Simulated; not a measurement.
Q: Rn XX, 67 electrons, occupied as [Kr] 4d10 4f14 5s2 5p5. Calculated with a radial shooting solver on a logarithmic mesh with Libxc functionals: Dirac Kohn-Sham, relativistic LDA (MacDonald-Vosko exchange, VWN5 correlation), spin-unpolarised, spherical densities, finite nucleus; open shells fill j = l - 1/2 first; Fermi nuclear charge, rms radius 5.6915 fm. Some entries of the table are withheld. Estimate them.

| orbital | occ. | eigenvalue (Ry) | <r> (bohr) |
|---|---|---|---|
| 1s1/2 | 2 | -7206.294 | 0.01512 |
| 2s1/2 | 2 | -1338.300 | 0.06280 |
| 2p1/2 | 2 | -1290.335 | (1) |
| 2p3/2 | 4 | -1091.102 | (2) |
| 3s1/2 | 2 | -351.5303 | 0.1631 |
| 3p1/2 | 2 | -329.5102 | (3) |
| 3p3/2 | 4 | -284.3285 | (4) |
| 3d3/2 | 4 | -248.2271 | (5) |
| 3d5/2 | 6 | -238.6934 | (6) |
| 4s1/2 | 2 | -106.5993 | 0.3565 |
| 4p1/2 | 2 | -96.82129 | 0.3558 |
| 4p3/2 | 4 | -85.33684 | 0.3903 |
| 4d3/2 | 4 | -69.38021 | 0.3895 |
| 4d5/2 | 6 | -67.20984 | 0.4001 |
| 4f5/2 | 6 | -46.23672 | 0.3950 |
| 4f7/2 | 8 | -45.69794 | 0.4003 |
| 5s1/2 | 2 | -42.81362 | 0.7279 |
| 5p1/2 | 2 | -38.97894 | 0.7526 |
| 5p3/2 | 3 | -35.99085 | 0.8104 |

A: 
(1) 2p1/2 <r> (bohr): 0.05125
(2) 2p3/2 <r> (bohr): 0.06061
(3) 3p1/2 <r> (bohr): 0.1536
(4) 3p3/2 <r> (bohr): 0.1706
(5) 3d3/2 <r> (bohr): 0.1476
(6) 3d5/2 <r> (bohr): 0.1527

Time and hardware: the run behind this took 0.15 s (wall time) on one thread (processor not recorded).
